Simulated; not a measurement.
Problem. These are the eigenvalues of the occupied orbitals of an atom or ion with whole-number occupations (eV). All-electron calculation, scalar-relativistic Kohn-Sham, exchange-only LDA, spin-polarised, spherical densities, point nucleus. Program: a radial shooting solver on a logarithmic mesh with Libxc functionals.

1s up: -147722.8
1s down: -147721.9
2s up: -29572.77
2s down: -29572.21
2p up: -23822.30
2p down: -23821.56
3s up: -8495.307
3s down: -8494.692
3p up: -6933.050
3p down: -6932.397
3d up: -5787.924
3d down: -5787.300
4s up: -3049.982
4s down: -3048.999
4p up: -2536.589
4p down: -2535.476
4d up: -2096.954
4d down: -2095.712
4f up: -1660.033
4f down: -1658.808
5s up: -1448.035
5s down: -1443.025
5p up: -1258.847
5p down: -1253.367

Which element is it, and in what charge state? The configuration may be excited. Open shells, if any, are filled with parallel spins first.

Solution. Z = 101, mendelevium, charge +35: Md35+ in [Kr] 4d10 4f14 5s2 5p4. The list shows which subshells hold electrons but not how many an open one holds; the 1s level, -5428.7 hartree, gives Z - s = 104.2 by -(Z - s)^2/2, which with screening and relativity narrows Z to a few neighbours, and the depths of the outer levels then fix element, charge and occupations together.

Cost: the run behind this took 0.26 s of wall time on one thread (processor not recorded).
